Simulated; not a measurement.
Isolated molecules relaxed with PBE0-D4/def2-TZVP; ΔE leaves out vibrations. CCSD(T)/CBS adds triple-zeta CCSD(T) − MP2 to the extrapolated MP2 energy (def2 sets, frozen cores). Functionals use def2-TZVPP. B3LYP here is the variant with VWN-RPA as its local correlation; programs differ in this. Elements past krypton have def2 core potentials. For I, Sn outer-core shells are correlated without core-valence functions, which leaves a few kJ/mol of doubt a bond. Each species was taken in one conformer, which may not be the lowest.

Consider the ligand exchange at the Sn–S bond: `FC[S][SnH2][Cl]` + HI → `[Cl][SnH2][I]` + `FCS`.

`FC[S][SnH2][Cl]`:

Z-matrix (Å, degrees):
```
C
S 1 1.803
F 1 1.374 2 112.5
H 1 1.091 2 110.8 3 -121.3
H 1 1.092 2 106.1 3 118.7
Sn 2 2.392 1 98.9 3 67.8
Cl 6 2.335 2 105.4 1 51.4
H 6 1.698 2 113.3 1 -63.3
H 6 1.699 2 108.1 1 167.0
```

HI:

Z-matrix (Å, degrees):
```
I
H 1 1.610
```

`[Cl][SnH2][I]`:

```xyz
5

Cl   -1.077    1.871    0.546
Sn   -0.149   -0.163   -0.085
I     2.473   -0.027    0.371
H    -0.830   -1.349    0.921
H    -0.418   -0.331   -1.753
```

`FCS`:

```xyz
6

F    -0.280    1.423   -0.484
C     0.353    0.232   -0.216
S    -0.776   -1.150   -0.094
H     0.920    0.351    0.708
H     1.027    0.004   -1.044
H    -1.244   -0.860    1.130
```

CCSD(T)/CBS gives -12.1 kcal/mol.

(1) Another level gave -12.7 kcal/mol. Which?
A. B3LYP/def2-TZVPP
B. PBE0-D4/def2-TZVPP
C. PBE-D4/def2-TZVPP
D. HF/def2-TZVPP

Largest T1 diagnostic among the species: 0.012.

Answers

(1) A. B3LYP -12.7, PBE0-D4 -11.7, PBE-D4 -10.7, HF/def2-TZVPP -15.3 kcal/mol.

The D4 term adds +1.5 kcal/mol with B3LYP and +0.9 kcal/mol with PBE0; it sums over pairs of atoms, weighted by their polarisabilities, and B3LYP, whose exchange is more repulsive, gets the larger term. In def2-TZVPP, CCSD(T) changes the Hartree–Fock value by +5.1 kcal/mol (the triples alone add +0.7 kcal/mol) and MP2 changes it by +4.2 kcal/mol.

CCSD(T)/CBS has its own doubt, a few kJ/mol and more with outer-core shells, so smaller differences from it don't rank the levels.

Wall-clock times of runs on species here (2 to 9 atoms): PBE-D4/def2-TZVPP single point (4 runs), 0.4 to 4.9 s each on 2 to 4 threads; PBE0-D4/def2-TZVPP single point (4 runs), 0.35 to 7 s each on 2 to 4 threads; PBE0-D4/def2-TZVP relaxation (4 runs), 2 to 91 s each on 2 to 4 threads; CCSD(T)/def2-TZVPP single point (4 runs), 0.8 s to 8 min each on 2 to 4 threads; PBE0-D4/def2-TZVP vibrational analysis (3 runs), 3.6 to 56 s each on 2 threads. They ran on Arm Neoverse N1 or Arm Neoverse V1 (where recorded). Some hosts were shared, so the times are rough. The program was a development build.
